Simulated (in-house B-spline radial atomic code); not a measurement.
How numerical settings move a run on No2+, [Rn] 5f14. Computed with an all-electron radial atomic-structure program (B-spline basis): Dirac-Kohn-Sham LDA VWN5, spherical fractional occupations, Fermi nucleus of rms radius 5.89892 fm.

Command:
```bash
python run_scf.py task.json out
```
Settings of the sound reference run:
```
Z                102
electrons        100
configuration    [Rn] 5f14
hamiltonian      dirac
method           lda,vwn
spin_polarised   False
nucleus          fermi
rms_radius       5.898924
mass_number      259
atomic_mass      259.101
speed_of_light   137.036
knot_spacing     0.22
spline_order     8
gauss_points     12
box_radius       22.22
max_iterations   70
damping          0.5
damped_steps     3
diis_vectors     10
tolerance        1e-08
start            Thomas-Fermi
```

Run time, properties included: 2.4 s on 1 thread of Arm Neoverse N1, on a shared host.

It converges in 10 iterations to -36741.313276 hartree, with 5f7/2 at -19.9659 eV. The other runs change the listed settings, some to values that make no sense; their results aren't properties of the atom or ion. Radii are in bohr (the nuclear one in fm), a minus after a letter asks for a j subshell, and «unchanged» means within 1e-8 hartree. The run stops when the residual is below 10 × tolerance × max(1, Z/10), or a noise floor if that is larger, and the energy moves by less than 1e-8 × √|E| hartree; so very loose and very tight tolerances often act alike.

```tsv
changed settings	outcome
electrons = 108, configuration = [Rn] 5f14 8s2 8p6, max_iterations = 50	converged in 13 iterations to -36740.8294 hartree, a different physical problem (warning: 8s1/2 has a positive eigenvalue: unbound, held by the box)
start = bare nucleus	converged in 13 iterations, energy unchanged, 5f7/2 level -7.9e-06 eV
tolerance = 1e-13	converged in 11 iterations, energy unchanged, 5f7/2 level -3.6e-05 eV
box_radius = 2.22	converged in 9 iterations, energy +5.25e+00 hartree from the reference, 5f7/2 level +2.8e+01 eV (the program warns: 5f7/2 has a positive eigenvalue: unbound, held by the box; 5f5/2 has a positive eigenvalue: unbound, held by the box)
box_radius = 6.67	converged in 10 iterations, energy +9.82e-05 hartree from the reference, 5f7/2 level +7.0e-03 eV (the program warns: 5f7/2 reaches the box edge; 6p3/2 reaches the box edge)
box_radius = 4.44	converged in 10 iterations, energy +1.74e-02 hartree from the reference, 5f7/2 level +4.8e-01 eV (the program warns: 5f7/2 reaches the box edge; 6s1/2 reaches the box edge)
tolerance = 1e-06	converged in 10 iterations, energy unchanged
electrons = 101, configuration = [Rn] 5f14 7p-1, max_iterations = 100	converged in 11 iterations to -36741.6573 hartree, a different physical problem
box_radius = 0.89	converged in 8 iterations, energy +5.71e+02 hartree from the reference, 5f7/2 level +6.7e+02 eV (the program warns: 5f7/2 has a positive eigenvalue: unbound, held by the box; 5s1/2 has a positive eigenvalue: unbound, held by the box)
box_radius = 3.33	converged in 10 iterations, energy +2.75e-01 hartree from the reference, 5f7/2 level +3.7e+00 eV (the program warns: 5f7/2 reaches the box edge; 5d3/2 reaches the box edge)
box_radius = 3.33, max_iterations = 2, damped_steps = 8	not converged after 2 iterations, last residual 3.4e-01, last energy +3.18e+00 hartree from the reference
knot_spacing = 0.55, box_radius = 11.11, max_iterations = 50, damping = 0.2, damped_steps = 30	converged in 40 iterations, energy +7.85e+00 hartree from the reference, 5f7/2 level -2.2e-01 eV (the program warns: 4s1/2 reaches the box edge; 5s1/2 reaches the box edge)
```

(1) What happens with box_radius = 88.88?

(2) What happens with knot_spacing = 1, max_iterations = 60, diis_vectors = 20?

(3) What happens with first_knot = 9.8e-06, max_iterations = 5, damping = 0.95?

(4) What happens with method = hf, spin_polarised = True?

Answers

(1) Converged in 10 iterations, energy unchanged, 5f7/2 level -7.4e-07 eV.

(2) Converged in 9 iterations, energy +1.16e+03 hartree from the reference, 5f7/2 level -9.6e+01 eV (the program warns: 5f7/2 reaches the box edge; 2s1/2 reaches the box edge).

(3) Not converged after 5 iterations, last residual 2.3e-01, last energy +2.00e+00 hartree from the reference.

(4) Stopped with error: spin polarisation is not served with the Dirac Hamiltonian.
